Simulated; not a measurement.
One change: `[F][GeH]1[CH2][O]1` becomes `[Cl][GeH]1[CH2][O]1`.

PBE0-D4/def2-TZVP geometries, multiplicity 1.

Scalar relativity is left out up to krypton.

```json
{"property": "HOMO–LUMO gap (ωB97M-V/def2-TZVPP) / eV", "`[F][GeH]1[CH2][O]1`": "10.81"}
{"property": "HOMO energy (B3LYP/def2-TZVPP) / eV", "`[F][GeH]1[CH2][O]1`": "-7.43"}
{"property": "size of the dipole moment (PBE/def2-TZVPP) / D", "`[F][GeH]1[CH2][O]1`": "2.48"}
{"property": "HOMO–LUMO gap (PBE0/def2-TZVPP) / eV", "`[F][GeH]1[CH2][O]1`": "6.68"}
{"property": "HOMO energy (PBE/def2-TZVPP) / eV", "`[F][GeH]1[CH2][O]1`": "-6.39"}
{"property": "size of the dipole moment (B3LYP/def2-TZVPP) / D", "`[F][GeH]1[CH2][O]1`": "2.72"}
```

Problem. What does the change do to each property? (Estimate.)

Solution. Computed: 
```json
{"property": "HOMO–LUMO gap (ωB97M-V/def2-TZVPP) / eV", "`[Cl][GeH]1[CH2][O]1`": "10.46", "shift": "-0.35"}
{"property": "HOMO energy (B3LYP/def2-TZVPP) / eV", "`[Cl][GeH]1[CH2][O]1`": "-7.28", "shift": "0.15"}
{"property": "size of the dipole moment (PBE/def2-TZVPP) / D", "`[Cl][GeH]1[CH2][O]1`": "2.18", "shift": "-0.30"}
{"property": "HOMO–LUMO gap (PBE0/def2-TZVPP) / eV", "`[Cl][GeH]1[CH2][O]1`": "6.36", "shift": "-0.32"}
{"property": "HOMO energy (PBE/def2-TZVPP) / eV", "`[Cl][GeH]1[CH2][O]1`": "-6.30", "shift": "0.09"}
{"property": "size of the dipole moment (B3LYP/def2-TZVPP) / D", "`[Cl][GeH]1[CH2][O]1`": "2.38", "shift": "-0.34"}
```

With PBE0 the HOMO rises by 0.14 eV and the LUMO falls by 0.18 eV, so the gap narrows by about 0.32 eV. PBE moves the HOMO by 0.09 eV and ωB97M-V by 0.18 eV. Dipoles are sizes alone; their direction can turn.

B3LYP here is the variant with VWN-RPA as its local correlation; programs differ in this.

Positive LUMOs are unbound, so they and the gaps depend on the basis.

Wall times of runs on species here (7 atoms): PBE0-D4/def2-TZVPP single point (2 runs), 1.6 to 3.1 s each; B97M-V/def2-TZVPP single point (2 runs), 4.1 to 9.5 s each; wB97M-V/def2-TZVPP single point (2 runs), 4.9 to 11 s each; PBE0-D4/def2-TZVP relaxation (2 runs), 14 to 32 s each; PBE0-D4/def2-TZVP vibrational analysis (2 runs), 51 s to 1.8 min each. They ran on 2 threads of AMD EPYC 9R45 or Arm Neoverse V1. The hosts were shared, and the program was a development build.
